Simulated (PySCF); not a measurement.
CH8GeSi, SMILES [SiH3][CH2][GeH3]. Heavy atoms are numbered as in [SiH3:1][CH2:2][GeH3:3]. Hydrogens are named by the atom that carries them.

Geometry optimised at B3LYP-D3(BJ)/def2-SVP.

Level of theory: CAM-B3LYP/def2-TZVP run with PySCF.

Atomic charges (e), one atom of each kind:

| atom | Mulliken | IAO | meta-Löwdin |
|---|---|---|---|
| Si1 (SiH3) | 0.24 | 0.66 | (withheld) |
| C2 (CH2) | -0.48 | -0.79 | -0.64 |
| Ge3 (GeH3) | 0.13 | 0.50 | 0.38 |
| H on Si1 | -0.05 | -0.13 | -0.10 |
| H on C2 | 0.15 | 0.16 | (withheld) |
| H on Ge3 | -0.01 | -0.10 | (withheld) |

Task: Fill in the missing entries. (The exact figures need the calculation; the answer reports its results.)

Result: 
- Si1 (SiH3), meta-Löwdin: 0.52
- H on C2, meta-Löwdin: 0.13
- H on Ge3, meta-Löwdin: -0.07
